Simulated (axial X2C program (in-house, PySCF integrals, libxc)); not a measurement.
Spin–orbit effects along a row: molecules with Si, HF

Computed with an axial X2C code built on PySCF integrals, spin-free (one-electron X2C) or two-component (2c: spin–orbit coupling with atomic mean-field Coulomb and Gaunt terms, which also bring small scalar terms), in Dyall basis sets with cores contracted in-house; open shells are unrestricted.

Basis sets: Fr dyall-cv3z, Lr dyall-cv3z, No dyall-cv3z, Pa dyall-cv3z, Ra dyall-cv3z, Si dyall-v3z.

```json
{"molecule": "FrSi", "spin-free state": "M_S = 3/2, Λ = 0", "Re (Å)": "3.495", "ωe (cm⁻¹)": "146.7", "De (eV)": "1.13", "2c state": "Ω = 3/2", "Re 2c (Å)": "3.487", "ωe 2c (cm⁻¹)": "147.4", "De 2c (eV)": "1.13"}
{"molecule": "RaSi", "spin-free state": "M_S = 1, Λ = 0", "Re (Å)": "3.286", "ωe (cm⁻¹)": "184.9", "De (eV)": "1.32", "2c state": "Ω = 1", "Re 2c (Å)": "3.280", "ωe 2c (cm⁻¹)": "185.4", "De 2c (eV)": "1.32"}
{"molecule": "PaSi", "spin-free state": "M_S = 5/2, Λ = 3", "Re (Å)": "2.926", "ωe (cm⁻¹)": "244.7", "De (eV)": "1.64", "2c state": "Ω = 5/2", "Re 2c (Å)": "2.866", "ωe 2c (cm⁻¹)": "255.9", "De 2c (eV)": "n/a"}
{"molecule": "NoSi", "spin-free state": "M_S = 1, Λ = 0", "Re (Å)": "2.999", "ωe (cm⁻¹)": "190.5", "De (eV)": "0.73", "2c state": "Ω = 1", "Re 2c (Å)": "2.981", "ωe 2c (cm⁻¹)": "191.6", "De 2c (eV)": "0.73"}
{"molecule": "LrSi", "spin-free state": "M_S = 3/2, Λ = 0", "Re (Å)": "2.901", "ωe (cm⁻¹)": "217.1", "De (eV)": "n/a", "2c state": "Ω = 3/2", "Re 2c (Å)": "2.885", "ωe 2c (cm⁻¹)": "220.2", "De 2c (eV)": "n/a"}
```

(1) Work out the shifts from the spin-free to the two-component result.

Each entry is the lowest single determinant of a limited PBE0 search at one distance. De goes to single-determinant-based atoms at the same level (for ions the charge split of lowest energy) and is withheld (n/a) where an atom does not fit its ground term or J level. Main or longest-lived isotopes. One determinant is a doubtful description, or other states lie close, for FrSi, RaSi, PaSi, NoSi, LrSi; these need not be ground states, and all values refer to the states named. Some open-shell Ω = 0 determinants are out of reach, so the Ω given for RaSi, NoSi need not be the lowest component. With several unpaired electrons the Ω given is that of one determinant, not necessarily of the lowest component. Some light 2c atoms are not at their ground J level, so De misses part of their lowering (0.04 eV or less). The lowest determinant changes configuration between the Hamiltonians for PaSi, so two states are compared there.

Results:

(1) 

| molecule | 2c state | ΔRe (Å) | Δωe (cm⁻¹) | ΔDe (eV) |
| --- | --- | --- | --- | --- |
| FrSi | Ω = 3/2 | -0.008 | 0.7 | 0.00 |
| RaSi | Ω = 1 | -0.006 | 0.5 | 0.00 |
| PaSi | Ω = 5/2 | other state | other state | n/a |
| NoSi | Ω = 1 | -0.018 | 1.1 | 0.00 |
| LrSi | Ω = 3/2 | -0.016 | 3.1 | n/a |

Shifts of one unit in the last digit are rounding.

Timing: 10 timed runs behind this (inputs of 2 atoms) took 4.2 to 36 s of wall time each (median 12 s), on 1 to 2 threads of Arm Neoverse V1 or Intel Xeon Platinum 8488C (Sapphire Rapids), where recorded. Some hosts were shared with other jobs, which can slow a run.
